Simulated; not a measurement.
Harmonic frequencies (cm⁻¹) at PBE0-D4/def2-TZVP from the program: 236, 268, 383, 555, 654, 668, 753, 840, 923, 981, 1052, 1603, 2238, 2248, 3228.

(1) Which molecule is it?
A. `B1NCN1`
B. `BrC1=C[SiH2]1`
C. `N=C1CC1=N`
D. `FB[CH2][GeH3]`

Results:

(1) B.

Wall-clock times of runs on species here: PBE0-D4/def2-TZVP vibrational analysis (4 runs), 76 s to 2.4 min each. They ran on 2 to 4 threads of Arm Neoverse V2 or virtual AMD Turin. Shared hosts; development build.
